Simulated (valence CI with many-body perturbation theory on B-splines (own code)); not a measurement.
**Which ion has this spectrum?**

A relativistic CI+MBPT calculation for an atom or ion with 7 electrons gives these levels (Ry):

```
  J  Parity       E     g
3/2     odd     0.0  1.25
3/2     odd   818.2  1.39
5/2     odd   819.0  1.10
1/2     odd   827.5  0.52
5/2    even   863.6  1.37
1/2    even   878.5  1.88
3/2    even   878.8  1.12
1/2    even  1396.4  1.95
1/2     odd  1410.3  0.61
3/2     odd  1651.5  1.24
3/2     odd  1652.3  1.30
3/2    even  1662.9  0.76
3/2    even  1688.3  1.55
5/2    even  1690.8  1.22
```

The energies are calculated, and their last digits are not significant.

Which is it?
A. Mc108+
B. Ds103+
C. Rg104+
D. Cn105+

D. Cn105+, ground level (2s^2 2p1/2^2 2p3/2) J=3/2.

The run behind this took 44 s of wall time on one thread of AMD EPYC 9R45 (Zen 5). The host was shared with other jobs, which can slow a run.
